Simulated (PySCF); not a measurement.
PySCF input file for CH5S, SMILES C[SH2+], charge +1, HF/def2-TZVPD. Coordinates come from a B3LYP-D3(BJ)/def2-TZVP optimisation. The isomer is the one that the SMILES or the coordinates give; other isomers of the formula were not compared.

```python
import numpy as np
from pyscf import gto, scf, dft, lo
from pyscf.data import radii
from pyscf.prop.polarizability import rks as pol

mol = gto.M(
    atom='''
    C    -1.20022304   -0.02930125    0.00000000
    S     0.62071116    0.11123407   -0.00000000
    H    -1.53946430    0.49359243    0.89230220
    H    -1.53946430    0.49359241   -0.89230221
    H    -1.50232263   -1.07185096    0.00000001
    H     0.92560544   -0.75963578    0.98975286
    H     0.92560544   -0.75963580   -0.98975283
    ''',
    basis='def2-TZVPD',
    charge=1,
    spin=0,
    symmetry=True,
    max_memory=1600,
    verbose=4,
)
mf = scf.RHF(mol).density_fit(auxbasis='def2-universal-jkfit')
mf.conv_tol = 1e-10
mf.max_cycle = 100
mf.kernel()
mf.analyze()

# [left out here: the lines that compute and print the populations, bond orders and multipoles]
```

Log of the run:

```
PySCF version 2.14.0

[INPUT] verbose = 4
[INPUT] num. atoms = 7
[INPUT] num. electrons = 26
[INPUT] charge = 1
[INPUT] spin (= nelec alpha-beta = 2S) = 0
[INPUT] symmetry True subgroup None
[INPUT] Mole.unit = angstrom
[INPUT] Symbol           X                Y                Z      unit          X                Y                Z       unit  Magmom
[INPUT]  1 C     -1.200223040000  -0.029301250000   0.000000000000 AA   -2.268092833993  -0.055371337607   0.000000000000 Bohr   0.0
[INPUT]  2 S      0.620711160000   0.111234070000   0.000000000000 AA    1.172974094861   0.210201928021   0.000000000000 Bohr   0.0
[INPUT]  3 H     -1.539464300000   0.493592430000   0.892302200000 AA   -2.909165905545   0.932754509859   1.686206778347 Bohr   0.0
[INPUT]  4 H     -1.539464300000   0.493592410000  -0.892302210000 AA   -2.909165905545   0.932754472064  -1.686206797244 Bohr   0.0
[INPUT]  5 H     -1.502322630000  -1.071850960000   0.000000010000 AA   -2.838978321436  -2.025504760752   0.000000018897 Bohr   0.0
[INPUT]  6 H      0.925605440000  -0.759635780000   0.989752860000 AA    1.749140781008  -1.435503578620   1.870361836405 Bohr   0.0
[INPUT]  7 H      0.925605440000  -0.759635800000  -0.989752830000 AA    1.749140781008  -1.435503616415  -1.870361779713 Bohr   0.0

nuclear repulsion = 64.5594344913032
point group symmetry = Cs
symmetry origin: [-2.09969568e-09 -5.59918850e-09  2.09969569e-09]
symmetry axis x: [ 1.00000000e+00 -1.69195937e-09  1.40934200e-09]
symmetry axis y: [-1.69195937e-09 -1.00000000e+00 -1.43727411e-09]
symmetry axis z: [-1.40934200e-09 -1.43727406e-09  1.00000000e+00]
num. orbitals of irrep A' = 81
num. orbitals of irrep A" = 47
number of shells = 54
number of NR pGTOs = 179
number of NR cGTOs = 128
basis = def2-TZVPD
ecp = {}


******** <class 'pyscf.df.df_jk.DFSymAdaptedRHF'> ********
method = DFSymAdaptedRHF
initial guess = minao
damping factor = 0
level_shift factor = 0
DIIS = <class 'pyscf.scf.diis.CDIIS'>
diis_start_cycle = 1
[...]
MO #37 (A" #12), energy= 0.203539769620727 occ= 0
MO #38 (A' #26), energy= 0.203778224478622 occ= 0
MO #39 (A' #27), energy= 0.207560086542708 occ= 0
MO #40 (A" #13), energy= 0.22636671593917 occ= 0
MO #41 (A' #28), energy= 0.235873716789772 occ= 0
MO #42 (A" #14), energy= 0.245440174620628 occ= 0
MO #43 (A" #15), energy= 0.252036077712626 occ= 0
MO #44 (A' #29), energy= 0.264068051763248 occ= 0
MO #45 (A' #30), energy= 0.26775385430161 occ= 0
MO #46 (A' #31), energy= 0.287150773649998 occ= 0
MO #47 (A" #16), energy= 0.304889535292451 occ= 0
MO #48 (A' #32), energy= 0.32206820198989 occ= 0
MO #49 (A" #17), energy= 0.334013588506503 occ= 0
MO #50 (A' #33), energy= 0.383300081476975 occ= 0
MO #51 (A' #34), energy= 0.40755222232499 occ= 0
MO #52 (A' #35), energy= 0.419624790516445 occ= 0
MO #53 (A" #18), energy= 0.431640908606825 occ= 0
MO #54 (A" #19), energy= 0.457525911084922 occ= 0
MO #55 (A' #36), energy= 0.472494730193006 occ= 0
MO #56 (A' #37), energy= 0.529221415492962 occ= 0
MO #57 (A' #38), energy= 0.566992113105709 occ= 0
MO #58 (A" #20), energy= 0.581606952161867 occ= 0
MO #59 (A' #39), energy= 0.593337315741728 occ= 0
MO #60 (A' #40), energy= 0.631270916027237 occ= 0
MO #61 (A" #21), energy= 0.645020669555581 occ= 0
MO #62 (A' #41), energy= 0.67786252404555 occ= 0
MO #63 (A" #22), energy= 0.680989317164611 occ= 0
MO #64 (A' #42), energy= 0.69842406580503 occ= 0
MO #65 (A" #23), energy= 0.728168403397309 occ= 0
MO #66 (A' #43), energy= 0.763860164483397 occ= 0
MO #67 (A' #44), energy= 0.882310168874298 occ= 0
MO #68 (A" #24), energy= 0.883633635762919 occ= 0
MO #69 (A' #45), energy= 1.01660472862981 occ= 0
MO #70 (A' #46), energy= 1.03783090494655 occ= 0
MO #71 (A" #25), energy= 1.04028889998155 occ= 0
MO #72 (A' #47), energy= 1.19187929947513 occ= 0
MO #73 (A" #26), energy= 1.38582585836157 occ= 0
MO #74 (A" #27), energy= 1.41810334869558 occ= 0
MO #75 (A' #48), energy= 1.50051419170812 occ= 0
MO #76 (A' #49), energy= 1.52471299353318 occ= 0
MO #77 (A' #50), energy= 1.60938865376633 occ= 0
MO #78 (A" #28), energy= 1.6097218704332 occ= 0
MO #79 (A" #29), energy= 1.64785503569804 occ= 0
MO #80 (A' #51), energy= 1.67749300399393 occ= 0
MO #81 (A' #52), energy= 1.72496383658973 occ= 0
MO #82 (A" #30), energy= 1.76463320856557 occ= 0
MO #83 (A' #53), energy= 1.77643164960077 occ= 0
MO #84 (A' #54), energy= 1.79184064277942 occ= 0
MO #85 (A" #31), energy= 1.82443826206314 occ= 0
MO #86 (A' #55), energy= 1.86237073266472 occ= 0
MO #87 (A" #32), energy= 1.86728526534554 occ= 0
MO #88 (A' #56), energy= 1.8850445437868 occ= 0
MO #89 (A' #57), energy= 1.95601334105054 occ= 0
MO #90 (A" #33), energy= 2.03818366409594 occ= 0
MO #91 (A' #58), energy= 2.03973662946906 occ= 0
MO #92 (A" #34), energy= 2.11282623146751 occ= 0
MO #93 (A' #59), energy= 2.11785300138177 occ= 0
MO #94 (A" #35), energy= 2.18744454556362 occ= 0
MO #95 (A' #60), energy= 2.25854125107261 occ= 0
MO #96 (A' #61), energy= 2.2746553153359 occ= 0
MO #97 (A' #62), energy= 2.34473744568403 occ= 0
MO #98 (A' #63), energy= 2.40061898087282 occ= 0
MO #99 (A" #36), energy= 2.40999483103633 occ= 0
MO #100 (A" #37), energy= 2.49712035815253 occ= 0
MO #101 (A' #64), energy= 2.50840176473837 occ= 0
MO #102 (A' #65), energy= 2.65694970257432 occ= 0
MO #103 (A" #38), energy= 2.69716997698595 occ= 0
MO #104 (A" #39), energy= 2.72748220920022 occ= 0
MO #105 (A' #66), energy= 2.73378760744909 occ= 0
MO #106 (A' #67), energy= 2.87219950377988 occ= 0
MO #107 (A" #40), energy= 2.93423770372058 occ= 0
MO #108 (A' #68), energy= 2.93524792083822 occ= 0
MO #109 (A' #69), energy= 3.02939420855027 occ= 0
MO #110 (A' #70), energy= 3.12005843441104 occ= 0
MO #111 (A" #41), energy= 3.21145125820261 occ= 0
MO #112 (A' #71), energy= 3.27370905598793 occ= 0
MO #113 (A" #42), energy= 3.29790705960137 occ= 0
MO #114 (A" #43), energy= 3.47884643478643 occ= 0
MO #115 (A' #72), energy= 3.49167593279792 occ= 0
MO #116 (A" #44), energy= 3.51845107936385 occ= 0
MO #117 (A' #73), energy= 3.73176915004603 occ= 0
MO #118 (A' #74), energy= 3.73664011525682 occ= 0
MO #119 (A" #45), energy= 3.75883926804738 occ= 0
MO #120 (A' #75), energy= 3.83426972785229 occ= 0
MO #121 (A' #76), energy= 4.43582130729 occ= 0
MO #122 (A" #46), energy= 4.4633577894041 occ= 0
MO #123 (A' #77), energy= 4.73418251124675 occ= 0
MO #124 (A' #78), energy= 9.48842543511602 occ= 0
MO #125 (A" #47), energy= 9.54240664653606 occ= 0
MO #126 (A' #79), energy= 9.75991365312306 occ= 0
MO #127 (A' #80), energy= 20.0537381591712 occ= 0
MO #128 (A' #81), energy= 23.1765645768053 occ= 0
 ** Mulliken pop on meta-lowdin orthogonal AOs  **
 ** Mulliken pop  **
pop of  0 C 1s            1.99999
pop of  0 C 2s            1.07824
pop of  0 C 3s            0.00258
pop of  0 C 4s            0.00209
pop of  0 C 5s            0.00014
pop of  0 C 6s            0.00067
pop of  0 C 2px           0.85354
pop of  0 C 2py           1.18670
pop of  0 C 2pz           1.18625
pop of  0 C 3px           0.00232
pop of  0 C 3py           0.00240
pop of  0 C 3pz           0.00227
pop of  0 C 4px           0.00123
pop of  0 C 4py           0.00127
pop of  0 C 4pz           0.00133
pop of  0 C 3dxy          0.00012
pop of  0 C 3dyz          0.00321
pop of  0 C 3dz^2         0.00383
pop of  0 C 3dxz          0.00002
pop of  0 C 3dx2-y2       0.00599
pop of  0 C 4dxy          0.00106
pop of  0 C 4dyz          0.00026
pop of  0 C 4dz^2         0.00019
pop of  0 C 4dxz          0.00139
pop of  0 C 4dx2-y2       0.00025
pop of  0 C 5dxy          0.00059
pop of  0 C 5dyz          0.00032
pop of  0 C 5dz^2         0.00021
pop of  0 C 5dxz          0.00134
pop of  0 C 5dx2-y2       0.00022
pop of  0 C 4f-3          0.00019
pop of  0 C 4f-2          0.00007
pop of  0 C 4f-1          0.00126
pop of  0 C 4f+0          0.00000
pop of  0 C 4f+1          0.00069
pop of  0 C 4f+2          0.00000
pop of  0 C 4f+3          0.00100
pop of  1 S 1s            2.00000
pop of  1 S 2s            1.99995
pop of  1 S 3s            1.58121
pop of  1 S 4s            0.00188
pop of  1 S 5s            0.00095
pop of  1 S 6s            0.00038
pop of  1 S 2px           1.99998
pop of  1 S 2py           1.99999
pop of  1 S 2pz           1.99998
pop of  1 S 3px           1.16336
pop of  1 S 3py           1.52910
pop of  1 S 3pz           1.06394
pop of  1 S 4px           0.00828
pop of  1 S 4py           0.00641
pop of  1 S 4pz           0.01542
pop of  1 S 5px           0.00047
pop of  1 S 5py           0.00037
pop of  1 S 5pz           0.00013
pop of  1 S 6px           0.00036
pop of  1 S 6py           0.00008
pop of  1 S 6pz           0.00008
pop of  1 S 7px           0.00012
pop of  1 S 7py           0.00002
pop of  1 S 7pz           0.00001
pop of  1 S 3dxy          0.00468
pop of  1 S 3dyz          0.02379
pop of  1 S 3dz^2         0.00488
pop of  1 S 3dxz          0.00328
pop of  1 S 3dx2-y2       0.01335
pop of  1 S 4dxy          0.00092
pop of  1 S 4dyz          0.00162
pop of  1 S 4dz^2         0.00060
pop of  1 S 4dxz          0.00183
pop of  1 S 4dx2-y2       0.00028
pop of  1 S 5dxy          0.00035
pop of  1 S 5dyz          0.00009
pop of  1 S 5dz^2         0.00014
pop of  1 S 5dxz          0.00057
pop of  1 S 5dx2-y2       0.00036
pop of  1 S 4f-3          0.00003
pop of  1 S 4f-2          0.00011
pop of  1 S 4f-1          0.00110
pop of  1 S 4f+0          0.00003
pop of  1 S 4f+1          0.00040
pop of  1 S 4f+2          0.00004
pop of  1 S 4f+3          0.00080
pop of  2 H 1s            0.81828
pop of  2 H 2s            0.00552
pop of  2 H 3s            0.00266
pop of  2 H 2px           0.00114
pop of  2 H 2py           0.00080
pop of  2 H 2pz           0.00135
pop of  2 H 3px           0.00082
pop of  2 H 3py           0.00100
pop of  2 H 3pz           0.00059
pop of  3 H 1s            0.81828
pop of  3 H 2s            0.00552
pop of  3 H 3s            0.00266
pop of  3 H 2px           0.00114
pop of  3 H 2py           0.00080
pop of  3 H 2pz           0.00135
pop of  3 H 3px           0.00082
pop of  3 H 3py           0.00100
pop of  3 H 3pz           0.00059
pop of  4 H 1s            0.82379
pop of  4 H 2s            0.00551
pop of  4 H 3s            0.00277
pop of  4 H 2px           0.00091
pop of  4 H 2py           0.00180
pop of  4 H 2pz           0.00052
pop of  4 H 3px           0.00075
pop of  4 H 3py           0.00033
pop of  4 H 3pz           0.00105
pop of  5 H 1s            0.83708
pop of  5 H 2s            0.01108
pop of  5 H 3s            0.00150
pop of  5 H 2px           0.00091
pop of  5 H 2py           0.00245
pop of  5 H 2pz           0.00498
pop of  5 H 3px           0.00119
pop of  5 H 3py           0.00163
pop of  5 H 3pz           0.00081
pop of  6 H 1s            0.83708
pop of  6 H 2s            0.01108
pop of  6 H 3s            0.00150
pop of  6 H 2px           0.00091
pop of  6 H 2py           0.00245
pop of  6 H 2pz           0.00498
pop of  6 H 3px           0.00119
pop of  6 H 3py           0.00163
pop of  6 H 3pz           0.00081
 [note: PySCF takes these on meta-Lowdin orbitals]
 ** Mulliken atomic charges  **
charge of    0C =     -0.34323
charge of    1S =      0.56829
charge of    2H =      0.16783
charge of    3H =      0.16783
charge of    4H =      0.16257
charge of    5H =      0.13836
charge of    6H =      0.13836

WARN: System has nonzero charge 1; the dipole moment is origin-dependent.
Location of origin: [0. 0. 0.]

Dipole moment(X, Y, Z, Debye):  0.15786, -1.26906,  0.00000
Mulliken charges [-0.3146 -0.0644  0.2302  0.2302  0.2439  0.3374  0.3374] spin [0. 0. 0. 0. 0. 0. 0.]
lowdin charges [-0.2713  1.0868  0.0621  0.0621  0.063  -0.0013 -0.0013] spin [0. 0. 0. 0. 0. 0. 0.]
meta_lowdin charges [-0.3432  0.5683  0.1678  0.1678  0.1626  0.1384  0.1384] spin [0. 0. 0. 0. 0. 0. 0.]
IAO charges [-0.4591  0.5818  0.2021  0.2021  0.1968  0.1382  0.1382] spin [0. 0. 0. 0. 0. 0. 0.]
bond order C1-S2: Mayer 0.667, Wiberg (Lowdin) 1.530
bond order C1-H3: Mayer 0.942, Wiberg (Lowdin) 0.926
bond order S2-H3: Mayer 0.044, Wiberg (Lowdin) 0.156
bond order C1-H4: Mayer 0.942, Wiberg (Lowdin) 0.926
bond order S2-H4: Mayer 0.044, Wiberg (Lowdin) 0.156
bond order H3-H4: Mayer 0.065, Wiberg (Lowdin) 0.111
bond order C1-H5: Mayer 0.937, Wiberg (Lowdin) 0.926
bond order S2-H5: Mayer 0.017, Wiberg (Lowdin) 0.147
bond order H3-H5: Mayer 0.041, Wiberg (Lowdin) 0.109
bond order H4-H5: Mayer 0.041, Wiberg (Lowdin) 0.109
bond order C1-H6: Mayer -0.012, Wiberg (Lowdin) 0.152
bond order S2-H6: Mayer 0.848, Wiberg (Lowdin) 1.081
bond order C1-H7: Mayer -0.012, Wiberg (Lowdin) 0.152
bond order S2-H7: Mayer 0.848, Wiberg (Lowdin) 1.081
bond order H6-H7: Mayer -0.009, Wiberg (Lowdin) 0.115
dipole / D [ 0.1579 -1.2691  0.    ] traceless quadrupole (Buckingham) / D A [[ 3.2984 -2.7298  0.    ]
 [-2.7298 -3.0095 -0.    ]
 [ 0.     -0.     -0.289 ]]
ESP charges [-0.36    0.2655  0.2333  0.2333  0.1736  0.2272  0.2272]
Isotropic polarizability 28.9856054077
Polarizability anisotropy 8.42332349526
 [note: both in bohr^3. PySCF takes this anisotropy from the diagonal elements only (34.55, 25.57, 26.84); it leaves out the xy element, -1.19 in this frame, so the rotation-invariant anisotropy is somewhat larger]
```

Self-consistency was reached.

Cost: around 4 core-seconds (rough).
